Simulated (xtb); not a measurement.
C$_{2}$H$_{6}$OS, charge +1, doublet, geometry from GFN2-xTB (a state made from the parent by changing its charge; the spin is typed, not shown lowest); GFN2-xTB (xtb 6.7.1).

A correct input:

Input for xtb:
```
$ xtb mol.xyz --gfn 2 --chrg 1 --uhf 1 --json

# file mol.xyz
10

C     -1.30956027     0.64165426    -0.78188424
S      0.00505826    -0.41669803    -0.07959067
C      1.54492139     0.56256668    -0.18640788
O     -0.28988667    -0.66512662     1.30126565
H     -2.25756047     0.11057683    -0.72631947
H     -1.06745328     0.86084288    -1.81688002
H     -1.37449429     1.55165765    -0.18678638
H      1.41487689     1.47437405     0.39510721
H      2.36213553    -0.01741859     0.23740007
H      1.74849007     0.78282306    -1.22944318
```

It converges to -14.12126 Eh.

Edit:
```diff
-$ xtb mol.xyz --gfn 2 --chrg 1 --uhf 1 --json
+$ xtb mol.xyz --gfn 2 --chrg 1 --uhf 1 --charge=0 --json
```

Question: Predict the outcome of the edited job.

Answer: An option is misspelt. The program ignores the option; the run is otherwise unchanged.

Edit:
```diff
-$ xtb mol.xyz --gfn 2 --chrg 1 --uhf 1 --json
+$ xtb mol.xyz --gfn 2 --uhf 1 --json
+# file .CHRG
+2
+
```

Question: What happens when this is run?

Answer: A .CHRG file left from another job sets the charge, as no --chrg was typed. The run ends without an error, but with the wrong result: -13.40102 Eh against -14.12126 Eh for the correct input (452.0 kcal/mol). Signs: gap 1.33 eV in place of 6.09 eV; gradient norm 0.089 Eh/bohr in place of 0.000 Eh/bohr.

Edit:
```diff
-C     -1.30956027     0.64165426    -0.78188424
-S      0.00505826    -0.41669803    -0.07959067
-C      1.54492139     0.56256668    -0.18640788
-O     -0.28988667    -0.66512662     1.30126565
-H     -2.25756047     0.11057683    -0.72631947
-H     -1.06745328     0.86084288    -1.81688002
-H     -1.37449429     1.55165765    -0.18678638
-H      1.41487689     1.47437405     0.39510721
-H      2.36213553    -0.01741859     0.23740007
-H      1.74849007     0.78282306    -1.22944318
+C    -2.47471025    1.21255082   -1.47754707
+S     0.00955873   -0.78744515   -0.15040457
+C     2.91947831    1.06309695   -0.35225984
+O    -0.54780641   -1.25690715    2.45903569
+H    -4.26617100    0.20895992   -1.37254488
+H    -2.01719435    1.62675728   -3.43340564
+H    -2.59741777    2.93220800   -0.35297510
+H     2.67372982    2.78616316    0.74664442
+H     4.46378922   -0.03291636    0.44862111
+H     3.30416736    1.47932119   -2.32331090
```

Question: What does the program do after this edit?

Answer: Coordinates in bohr were typed where the program reads ångström. The run doesn't converge: `-1- scf: Self consistent charge iterator did not converge`.

Edit:
```diff
-$ xtb mol.xyz --gfn 2 --chrg 1 --uhf 1 --json
+$ xtb mol.xyz --gfn 2 --chrg 1 --uhf 1 --iterations 3 --json
```

Question: What does the program do after this edit?

Answer: --iterations 3 is too few SCF cycles. The run doesn't converge: `-1- scf: Self consistent charge iterator did not converge`.
